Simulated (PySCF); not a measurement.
Species: C5H7BF2S.
Atom-mapped SMILES: `[F:1][B:2]([F:3])[C@@H:4]1[CH2:5][CH2:6][C:7](=[S:8])[CH2:9]1` (hydrogens: H10 on C4; H11, H12 on C5; H13, H14 on C6; H15, H16 on C9)

Level: PBE0/def2-SVPD in PySCF, non-relativistic, on one gas-phase PBE0-D3(BJ)/def2-SVP geometry that isn't relaxed in the solvent. The solvent is an IEF-PCM continuum (Bondi radii, 1.10 Å for H, scaled by 1.2). Only the electrostatic response of the medium enters.

Gas phase at PBE0/def2-SVPD: HOMO -6.45 eV, LUMO -2.18 eV, dipole 2.15 D.

Problem. What does the continuum do to the energy, the frontier levels and the dipole at PBE0/def2-SVPD in acetone?

Solution. 
| solvent | ε | E(solvent) − E(gas) (kcal/mol) | polarisation term (kcal/mol) | distortion of the solute (kcal/mol) | HOMO (eV) | LUMO (eV) | dipole (D) |
| --- | --- | --- | --- | --- | --- | --- | --- |
| acetone | 20.49 | -5.84 | -7.20 | 1.36 | -6.57 | -2.12 | 3.27 |

The polarisation term is half the interaction of the solute with the surface charges that it induces; the rest is the cost of distorting the solute's density. The sum is the electrostatic part of solvation alone.

Problem. Which radius a makes the point-dipole formula ΔE = −[(ε − 1)/(2ε + 1)]·μ²/a³ give the value in acetone, with the gas-phase dipole?

Solution. μ = 0.846 au and |ΔE| = 0.00931 Eh give a = 1.74 Å; the farthest nucleus lies 3.35 Å from the centroid of the nuclei, so such a sphere wouldn't even hold the nuclei. The formula assumes a rigid point dipole at the centre of a sphere.

Problem. How does the static polarisability (PBE0/def2-SVPD, frozen core, with the continuum's full static response) change?

Solution. 
```csv
medium,isotropic (au),principal values (au),⟨r²⟩ of the electrons (bohr²)
gas,91.5,"70.9, 85.4, 118.1",1752.6
acetone,124.6,"99.3, 118.6, 155.8",1756.1
```

The isotropic value in acetone is 1.36 times the gas-phase one; no cavity-field correction is applied. ⟨r²⟩ is taken about the centre of nuclear charge.

Cost: of two timed runs behind this (TDDFT PBE0/def2-SVPD; inputs of 16 atoms), the shorter took 48 s of wall time and the longer 70 s, on one thread (processor not recorded).
